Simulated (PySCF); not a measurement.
Method: TPSSh-D3(BJ)/def2-TZVP // BP86-D3(BJ)/def2-SVP run with PySCF. Gas-phase values, no solvent. One relaxed conformer stands for a flexible species; it need not be the lowest. 

Reference species: [Mo(=O)2(OCH3)2] (neutral, multiplicity 1).

```yaml
HOMO: -7.76 eV
LUMO: -2.57 eV
```

Changed species: [Mo(=O)(OCH3)4] (M = Mo, oxo; the reference has M = Mo, dioxo).

### Question
What does the change do to the HOMO and LUMO?

### Answer
the HOMO rises by 0.38 eV, to -7.38 eV; the LUMO decreases by 0.92 eV, to -3.49 eV.
